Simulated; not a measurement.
All-electron atom: K in [Ar] 4s1. All-electron calculation, non-relativistic Kohn-Sham, PBEsol, spin-unpolarised, spherical densities, point nucleus. Program: a radial shooting solver on a logarithmic mesh with Libxc functionals.

Local quantities along the radius. ELF = 1/(1 + alpha^2) is the electron localisation function; alpha = (tau - tau_W)/tau_unif compares the Pauli kinetic energy density with that of the uniform gas; 4 pi r^2 rho is in e/bohr; s = |grad rho|/(2 (3 pi^2)^(1/3) rho^(4/3)) is the reduced gradient; -r V(r) is the screened charge that the Kohn-Sham potential presents (atomic units).

| r (bohr) | ELF | alpha | 4 pi r^2 rho | s | -r V(r) |
|---|---|---|---|---|---|
| 0.004614 | 1.000 | 0.01291 | 1.018 | 0.3934 | 18.75 |
| 0.005286 | 1.000 | 0.01336 | 1.302 | 0.3967 | 18.71 |
| 0.006056 | 1.000 | 0.01390 | 1.660 | 0.4005 | 18.66 |
| 0.006994 | 1.000 | 0.01458 | 2.136 | 0.4052 | 18.60 |
| 0.008013 | 1.000 | 0.01537 | 2.697 | 0.4103 | 18.54 |
| 0.00918 | 1.000 | 0.01632 | 3.387 | 0.4163 | 18.47 |
| 0.0106 | 1.000 | 0.01756 | 4.280 | 0.4236 | 18.39 |
| 0.01215 | 1.000 | 0.01901 | 5.299 | 0.4316 | 18.30 |
| 0.01403 | 1.000 | 0.02096 | 6.581 | 0.4416 | 18.18 |
| 0.01607 | 0.999 | 0.02330 | 7.995 | 0.4527 | 18.06 |
| 0.01841 | 0.999 | 0.02631 | 9.606 | 0.4656 | 17.92 |
| 0.02127 | 0.999 | 0.03052 | 11.50 | 0.4817 | 17.76 |
| 0.02436 | 0.999 | 0.03587 | 13.44 | 0.4997 | 17.58 |
| 0.02791 | 0.998 | 0.04315 | 15.44 | 0.5208 | 17.38 |
| 0.03224 | 0.997 | 0.05406 | 17.51 | 0.5472 | 17.14 |
| 0.03693 | 0.995 | 0.06900 | 19.30 | 0.5766 | 16.89 |
| 0.04265 | 0.991 | 0.09273 | 20.84 | 0.6132 | 16.59 |
| 0.04887 | 0.984 | 0.1274 | 21.79 | 0.6532 | 16.28 |
| 0.05598 | 0.968 | 0.1820 | 22.14 | 0.6983 | 15.93 |
| 0.06466 | 0.929 | 0.2767 | 21.77 | 0.7493 | 15.53 |
| 0.07408 | 0.847 | 0.4248 | 20.78 | 0.7949 | 15.12 |
| 0.08555 | 0.685 | 0.6782 | 19.26 | 0.8266 | 14.64 |
| 0.09801 | 0.486 | 1.029 | 17.70 | 0.8193 | 14.15 |
| 0.1123 | 0.327 | 1.436 | 16.41 | 0.7509 | 13.62 |
| 0.1297 | 0.253 | 1.719 | 15.79 | 0.6078 | 13.02 |
| 0.1486 | 0.270 | 1.646 | 16.17 | 0.4501 | 12.44 |
| 0.1702 | 0.368 | 1.310 | 17.48 | 0.3356 | 11.83 |
| 0.1966 | 0.539 | 0.9242 | 19.54 | 0.2937 | 11.17 |
| 0.2252 | 0.694 | 0.6644 | 21.47 | 0.3162 | 10.51 |
| 0.2601 | 0.798 | 0.5038 | 22.70 | 0.3814 | 9.792 |
| 0.298 | 0.844 | 0.4291 | 22.44 | 0.4693 | 9.106 |
| 0.3414 | 0.855 | 0.4117 | 20.54 | 0.5808 | 8.423 |
| 0.3943 | 0.821 | 0.4672 | 17.02 | 0.7279 | 7.710 |
| 0.4517 | 0.697 | 0.6598 | 13.01 | 0.8901 | 7.044 |
| 0.5175 | 0.415 | 1.186 | 9.278 | 1.030 | 6.382 |
| 0.5977 | 0.156 | 2.323 | 6.491 | 0.9899 | 5.683 |
| 0.6848 | 0.105 | 2.924 | 5.328 | 0.6475 | 5.046 |
| 0.7908 | 0.221 | 1.879 | 5.422 | 0.2970 | 4.512 |
| 0.906 | 0.544 | 0.9160 | 6.114 | 0.2369 | 3.986 |
| 1.038 | 0.789 | 0.5173 | 6.683 | 0.3244 | 3.469 |
| 1.199 | 0.869 | 0.3879 | 6.633 | 0.4667 | 2.951 |
| 1.373 | 0.878 | 0.3732 | 5.868 | 0.6231 | 2.502 |
| 1.586 | 0.848 | 0.4234 | 4.546 | 0.8202 | 2.084 |
| 1.817 | 0.770 | 0.5470 | 3.180 | 1.054 | 1.745 |
| 2.082 | 0.596 | 0.8226 | 2.000 | 1.346 | 1.451 |
| 2.404 | 0.298 | 1.535 | 1.117 | 1.691 | 1.186 |
| 2.755 | 0.098 | 3.028 | 0.6277 | 1.900 | 0.9874 |
| 3.156 | 0.043 | 4.691 | 0.3864 | 1.730 | 0.8248 |
| 3.645 | 0.064 | 3.836 | 0.2857 | 1.239 | 0.7265 |
| 4.176 | 0.249 | 1.738 | 0.2511 | 1.013 | 0.7206 |
| 4.823 | 0.767 | 0.5508 | 0.2223 | 1.130 | 0.6950 |
| 5.525 | 0.972 | 0.1691 | 0.1823 | 1.459 | 0.6583 |
| 6.33 | 0.997 | 0.05098 | 0.1313 | 1.980 | 0.5795 |
| 7.311 | 1.000 | 0.01414 | 0.07874 | 2.779 | 0.4651 |
| 8.376 | 1.000 | 0.004008 | 0.04144 | 3.898 | 0.3858 |
| 9.596 | 1.000 | 0.001034 | 0.01860 | 5.685 | 0.3364 |
| 11.08 | 1.000 | 0.0002161 | 0.006547 | 9.027 | 0.2810 |
| 12.7 | 1.000 | 0.00004266 | 0.001974 | 14.95 | 0.2125 |
| 14.66 | 1.000 | 6.353e-06 | 0.0004305 | 27.53 | 0.1390 |

On this mesh the ELF has minima near r = 0.13, 0.68, 3.2 bohr, which separate the shells, and maxima near 0.34 (0.86), 1.4 (0.88).

Self-consistent cycle (total energy in hartree, residual of the potential): 1: -598.830261, 1e+00; 2: -598.876492, 9e-01; 3: -598.910074, 6e-02; 4: -598.910296, 9e-03; 5: -598.910321, 1e-03; 6: -598.910322, 1e-04; 7: -598.910322, 7e-05; 8: -598.910322, 7e-06; 9: -598.910322, 3e-06; 10: -598.910322, 2e-07; 11: -598.910322, 8e-08; 12: -598.910322, 5e-09; 13: -598.910322, 3e-09.

Run time: the run behind this took 0.1 s of wall time on one thread of Arm Neoverse N1. The host was shared, so the time is rough.
